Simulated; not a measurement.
Species: sum formula H₄Si₂OCl₂, charge 0, multiplicity 1. SMILES: [SiH3]O[SiH](Cl)Cl

Atoms: Si1, O2, Si3, Cl4, Cl5, H6, H7, H8, H9. Bonds: Si1-O2, Si1-H6, Si1-H7, Si1-H8, O2-Si3, Si3-Cl4, Si3-Cl5, Si3-H9.

Optimised bond lengths (Å) and angles (degrees) at several levels: HF/def2-TZVP with the program; PBE/def2-TZVP with the program; PBE0/def2-TZVP with the program.

```
coordinate  HF/def2-TZVP  PBE/def2-TZVP  PBE0/def2-TZVP
----------  ------------  -------------  --------------
Si1-O2               [?]          1.667           1.648
Si1-H6               [?]          1.490           1.481
Si1-H7               [?]          1.492           1.483
O2-Si3               [?]          1.625           1.607
Si3-Cl4              [?]          2.057           2.040
Si3-H9               [?]          1.478           1.468
O2-Si1-H6            [?]          106.8           107.3
O2-Si1-H7            [?]          109.7           109.6
O2-Si1-H8            [?]          109.7           109.6
H6-Si1-H7            [?]          110.3           110.2
H7-Si1-H8          109.9          110.0           109.9
```

Problem. What belongs in the gaps?

Solution. 
- Si1-O2, HF/def2-TZVP: 1.627
- Si1-H6, HF/def2-TZVP: 1.471
- Si1-H7, HF/def2-TZVP: 1.471
- O2-Si3, HF/def2-TZVP: 1.584
- Si3-Cl4, HF/def2-TZVP: 2.042
- Si3-H9, HF/def2-TZVP: 1.454
- O2-Si1-H6, HF/def2-TZVP: 108.2
- O2-Si1-H7, HF/def2-TZVP: 109.4
- O2-Si1-H8, HF/def2-TZVP: 109.4
- H6-Si1-H7, HF/def2-TZVP: 110.0
